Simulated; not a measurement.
Minus the highest occupied eigenvalue as an estimate of the ionisation energy, Lr60+ to Lr79+. The LB94 potential has the -1/r tail that LDA and GGA lack but no energy functional. Calculated with a radial shooting solver on a logarithmic mesh with Libxc functionals: scalar-relativistic Kohn-Sham, LB94 model potential, spin-polarised, spherical densities, finite nucleus; open shells are filled with parallel spins first (spin-orbit coupling, left out, can overturn this in heavy ions); Fermi nuclear charge, rms radius 5.95 fm (estimated from 0.836 A^(1/3) + 0.57 fm).

| species | configuration | HOMO | -e(HOMO) (eV) | <r> (bohr) | IE, NIST (eV) | kind |
|---|---|---|---|---|---|---|
| Lr60+ | [Kr] 4d7 | 4d down | 4037.0 | 0.267 | 3996 | theory |
| Lr61+ | [Kr] 4d6 | 4d down | 4123.3 | 0.265 | 4082 | theory |
| Lr62+ | [Kr] 4d5 | 4d up | 4222.1 | 0.264 | 4165 | theory |
| Lr63+ | [Kr] 4d4 | 4d up | 4309.8 | 0.263 | 4360 | theory |
| Lr64+ | [Kr] 4d3 | 4d up | 4398.1 | 0.262 | 4448 | theory |
| Lr65+ | [Kr] 4d2 | 4d up | 4487.0 | 0.260 | 4540 | theory |
| Lr66+ | [Kr] 4d1 | 4d up | 4576.5 | 0.259 | 4630 | theory |
| Lr67+ | [Kr] | 4p | 5138.2 | 0.260 | 4990 | theory |
| Lr68+ | [Ar] 3d10 4s2 4p5 | 4p down | 5227.9 | 0.259 | 5070 | theory |
| Lr69+ | [Ar] 3d10 4s2 4p4 | 4p down | 5318.4 | 0.258 | 5160 | theory |
| Lr70+ | [Ar] 3d10 4s2 4p3 | 4p up | 5416.7 | 0.257 | 5250 | theory |
| Lr71+ | [Ar] 3d10 4s2 4p2 | 4p up | 5507.8 | 0.256 | 5920 | theory |
| Lr72+ | [Ar] 3d10 4s2 4p1 | 4p up | 5599.7 | 0.255 | 6030 | theory |
| Lr73+ | [Ar] 3d10 4s2 | 4s | 6344.8 | 0.240 | 6290 | theory |
| Lr74+ | [Ar] 3d10 4s1 | 4s up | 6445.6 | 0.239 | 6390 | theory |
| Lr75+ | [Ar] 3d10 | 3d | 10035.9 | 0.116 | 9920 | theory |
| Lr76+ | [Ar] 3d9 | 3d down | 10233.1 | 0.116 | 10110 | theory |
| Lr77+ | [Ar] 3d8 | 3d down | 10431.4 | 0.115 | 10310 | theory |
| Lr78+ | [Ar] 3d7 | 3d down | 10630.7 | 0.114 | 10520 | theory |
| Lr79+ | [Ar] 3d6 | 3d down | 10830.8 | 0.114 | 10720 | theory |

Reference values: NIST Atomic Spectra Database (exp. = measured, semi-emp. = semi-empirical, theory = theoretical value adopted there). Open shells are spherical and high-spin; term and fine-structure splittings are not resolved. Spin-orbit splitting is averaged out at the scalar-relativistic level.

Cost: 20 timed runs behind this needed 0.18 to 0.27 s of wall time each (median 0.2 s), on one thread (processor not recorded).
